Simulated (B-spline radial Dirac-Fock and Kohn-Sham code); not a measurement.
**Ac⁵⁺: non-radiative channels of the L1 vacancy**

System: the Ac⁵⁺ ion, [Xe] 4f14 5d10 6s2 6p4.

The run's input, task.json:

```json
{"items": [{
  "Z": 89,
  "q": 5,
  "cfg": [[1, 0, 2], [2, 0, 2], [2, 1, 6], [3, 0, 2], [3, 1, 6], [3, 2, 10], [4, 0, 2], [4, 1, 6], [4, 2, 10], [4, 3, 14], [5, 0, 2], [5, 1, 6], [5, 2, 10], [6, 0, 2], [6, 1, 4]],
  "A": 227,
  "rrms": 5.6697,
  "do": ["binding", "quiet", "decay"],
  "holes": ["K", "L1", "L2", "L3", "M1", "M2", "M3", "M4", "M5", "N1", "N2", "N3", "N4", "N5", "N6", "N7"]
}]}
```

Run with: `python xray_run.py task.json out`

Level of theory: a relativistic independent-particle model: LDA orbitals of the hole state, radiative multipoles to third order, Auger rates from the Coulomb interaction with a continuum orbital, Dirac-Fock energies; a radial finite-basis atomic code. Kinetic energies are configuration averages from the vacuum level; the two-hole energies are estimated from single-hole states.

```tsv
transition	kinetic energy (eV)	width (meV)	share (%)
L1-L2N6	349.0	203	1.5
L1-L2N7	358.3	271	2.0
L1-L3M4	414.8	3440	25.7
L1-L3M5	575.7	4280	32.0
L1-L3N1	2590.2	252	1.9
L1-L3N2	2743.2	102	0.8
L1-L3N3	2940.8	128	1.0
L1-L3N4	3188.4	492	3.7
L1-L3N5	3226.5	587	4.4
L1-L3N6	3560.3	352	2.6
L1-L3N7	3569.7	428	3.2
L1-M1M2	10039.6	158	1.2
L1-M1M3	10785.6	237	1.8
L1-M1M4	11319.7	178	1.3
L1-M1M5	11471.9	218	1.6
L1-M4M5	13098.9	300	2.2
```

Coster-Kronig rates are the weakest part of this model and often come out 1.5 to 2.5 times too large. The listed channels hold 87 % of the non-radiative rate. Summed by principal shells, of 13.4 eV in all: LLM 57.7 %, LLN 21.7 %, LMM 10.4 %, LMN 4.4 %, LLO 3.8 %, LMO 0.8 %.

Values without a named source are computed, but for edge energies of neutral atoms, which are taken from tables.
